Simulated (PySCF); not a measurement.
Positional isomers: cyclohexane boryl+boryl. Isolated molecules, 0 K electronic values unless said otherwise. One relaxed conformer stands for each flexible species; it need not be the lowest. Strings in code marks are SMILES.

Quantity: electronic energy of isomers of C6H14B2 relative to `BC1(B)CCCCC1`, in kcal/mol.

Level 1: B3LYP-D3(BJ)/def2-TZVP // B3LYP-D3(BJ)/def2-SVP (PySCF)
Level 2: PBE-D3(BJ)/def2-TZVP // B3LYP-D3(BJ)/def2-SVP (PySCF)
Level 3: BP86/6-31G* // B3LYP-D3(BJ)/def2-SVP (PySCF)
Level 4: HF/STO-3G // B3LYP-D3(BJ)/def2-SVP (PySCF)

```
species                   level 2  level 3  level 4
------------------------  -------  -------  -------
`B[C@@H]1CCC[C@@H](B)C1`     3.51     4.28     4.80
`B[C@H]1CC[C@@H](B)CC1`      3.43     4.18     4.89
`B[C@@H]1CCCC[C@H]1B`        3.65     4.76     5.19
`B[C@@H]1CCCC[C@@H]1B`       2.94     3.94     4.49
`B[C@@H]1CCC[C@H](B)C1`      3.56     3.88     4.65
`B[C@H]1CC[C@H](B)CC1`       3.33     4.55     5.06
```

Question: What does level 1 give for each, and how far do the other levels lie from it on average?

Answer: 
- `B[C@@H]1CCC[C@@H](B)C1`: 3.00
- `B[C@H]1CC[C@@H](B)CC1`: 2.96
- `B[C@@H]1CCCC[C@H]1B`: 3.13
- `B[C@@H]1CCCC[C@@H]1B`: 2.44
- `B[C@@H]1CCC[C@H](B)C1`: 3.08
- `B[C@H]1CC[C@H](B)CC1`: 2.88
Mean absolute difference from level 1, which has limits of its own, over these rows (drawn at random from the members that have all these levels): level 2 0.49 kcal/mol, level 3 1.35 kcal/mol, level 4 1.93 kcal/mol.
